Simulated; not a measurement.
All-electron atom: Nd4+ in [Xe] 4f1.5 6p0.5 (fractional occupations, a model configuration).

All-electron calculation, scalar-relativistic Kohn-Sham, BLYP, spin-polarised, spherical densities, finite nucleus; open shells are filled with parallel spins first (spin-orbit coupling, left out, can overturn this in heavy ions); Fermi nuclear charge, rms radius 4.9123 fm. Program: a radial shooting solver on a logarithmic mesh with Libxc functionals.

Energy parts (eV):
total: -261796.84
kinetic: 278632.55
electron-nucleus: -632617.26
Hartree: 98195.83
exchange-correlation: -6007.95

Orbitals (lengths in bohr, moments of r in powers of bohr; <r^-3> diverges for s and p1/2):
orbital  occ.  eigenvalue (eV)  <r^-3>      <r^2>      <r^4>
1s up       1        -43460.20       -  0.0007599  1.526e-06
1s down     1        -43460.19       -  0.0007599  1.526e-06
2s up       1        -7079.089       -    0.01204  0.0002488
2s down     1        -7079.076       -    0.01204  0.0002488
2p up       3        -6335.041    9017   0.009625  0.0001832
2p down     3        -6335.028    9017   0.009625  0.0001832
3s up       1        -1584.296       -    0.08110   0.009938
3s down     1        -1583.759       -    0.08106   0.009928
3p up       3        -1349.646    1834    0.08114    0.01038
3p down     3        -1349.111    1835    0.08109    0.01037
3d up       5        -1023.687   250.2    0.06887   0.008496
3d down     5        -1023.270   250.4    0.06882   0.008480
4s up       1        -362.3159       -     0.4113     0.2451
4s down     1        -360.9019       -     0.4113     0.2451
4p up       3        -284.9013   407.4     0.4622     0.3177
4p down     3        -283.4948   407.2     0.4623     0.3179
4d up       5        -174.6637   46.60     0.5578     0.4993
4d down     5        -173.2780   46.56     0.5585     0.5011
5s up       1         -87.1258       -      2.124      6.462
5s down     1         -86.3942       -      2.139      6.555
5p up       3         -66.0747   70.67      2.703      10.67
5p down     3         -65.5012   69.65      2.724      10.84
4f up     1.5         -56.1059   6.418     0.9378      1.901
4f down     0         -54.8350   6.374     0.9524      1.976
6p up     0.5         -26.3995   16.27      12.56      216.6

The highest occupied level is 6p up at -26.400 eV. The configuration is held as typed, so some empty levels lie below it. Spin moment in Bohr magnetons: 2. Summed over all electrons, <r^2> = 38.83 bohr^2, which gives a Langevin (diamagnetic) susceptibility term of -30.8 x 10^-6 cm^3/mol.

Run time: the calculation behind this took 0.28 s (wall time) on one thread (processor not recorded).
